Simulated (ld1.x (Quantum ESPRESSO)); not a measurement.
# What the settings do to the RRKJ potential of francium

Base potential:

francium, norm-conserving RRKJ (Kleinman–Bylander form), made with ld1.x (Quantum ESPRESSO) 7.5 (PBE, scalar-relativistic). Core [Xe] 4f14 5d10, reference 6s2 6p6 7s1 7p0. Waves: 6s (bound): rc 3.00 bohr; 6p (bound): rc 3.05 bohr; 6d channel at 0.25 Ry: rc 2.50 bohr. Local part: the d channel. Core correction: a·sin(br)/r model core inside 1.80 bohr.

Occupied shells without a wave of their own: 7s. They enter only through the test configuration that unscreens the potential, and ld1.x also counts them in the model core charge.

Cutoffs, loose and tight: the cutoffs (Ry, on a coarse ladder) from which the occupation-weighted sum of valence levels, in a spherical-Bessel basis at the reference potential, stays within 10 and 1 mRy of its value at 400 Ry. They do not see the model core or the augmentation charge, which bear on the density cutoff. Test errors are all-electron minus pseudo excitation energies from the reference, over the configurations 6s2 6p6 7s0 7p0; 6s2 6p6 7s0.5 7p0; 6s2 6p6 7s0 7p1; 6s1 6p6 7s1 7p0; 6s2 6p5 7s1 7p0. A dash means not determined; rows that change the core or the reference have their own tests. The largest error is taken over the tests solved by every variant that gives reliable tests at all: 6s2 6p6 7s0 7p0; 6s2 6p6 7s0 7p1; 6s2 6p6 7s0.5 7p0.

With those shells counted twice in exchange and correlation these files are broken, and their errors move erratically; no question is asked of them.

A true bound ghost makes a file unfit for plane-wave use even where its test errors are small: the radial tests pick states by their node count and pass the ghost by. Where a test does run into it, the solver fails or the error is huge.

Cutoffs are not given where the Bessel-basis levels miss the radial ones by over 6 mRy, ghosts where they miss by over 20 mRy; a channel whose overlap is not positive is not tested.

```tsv
change	outcome	cutoff, loose	cutoff, tight	bound ghosts	largest test error (meV)
base	generated, misses its reference levels by 1.65 eV	–	–	not determined	-2946
wave 6d channel at 0.25 Ry: rc 2.50 bohr becomes 6d channel at 0.25 Ry: rc 1.58 bohr	failed: run_pseudo: Errors in PS-KS equation	–	–	–	–
wave 6d channel at 0.25 Ry: rc 2.50 bohr becomes 6d channel at 0.25 Ry: rc 2.10 bohr	failed: run_pseudo: Errors in PS-KS equation	–	–	–	–
wave 6d channel at 0.25 Ry: rc 2.50 bohr becomes 6d channel at 0.25 Ry: rc 2.32 bohr	generated, misses its reference levels by 0.22 eV	–	–	s	+626
wave 6d channel at 0.25 Ry: rc 2.50 bohr becomes 6d channel at 0.25 Ry: rc 2.60 bohr	generated, misses its reference levels by 0.35 eV	12 Ry	15 Ry	none	-652
wave 6d channel at 0.25 Ry: rc 2.50 bohr becomes 6d channel at 0.25 Ry: rc 3.02 bohr	failed: compute_chi: n is too large	–	–	–	–
wave 6d channel at 0.25 Ry: rc 2.50 bohr becomes 6d channel at 0.25 Ry: rc 3.34 bohr	generated, misses its reference levels by 0.25 eV	12 Ry	15 Ry	none	-491
wave 6d channel at 0.25 Ry: rc 2.50 bohr becomes 6d channel at 0.25 Ry: rc 3.60 bohr	generated, misses its reference levels by 0.28 eV	12 Ry	15 Ry	none	-547
```

Reading the sweep of the d radius (base included, trends over the rows without a ghost): Bound ghosts are found at 2.32 bohr. The generation fails at 1.58, 2.1, 3.02 bohr.

Cost: 8 timed runs behind this (3 unconverged or failed) lasted 0.69 to 3.1 s of wall time each (median 2.9 s), on one thread (processor not recorded).
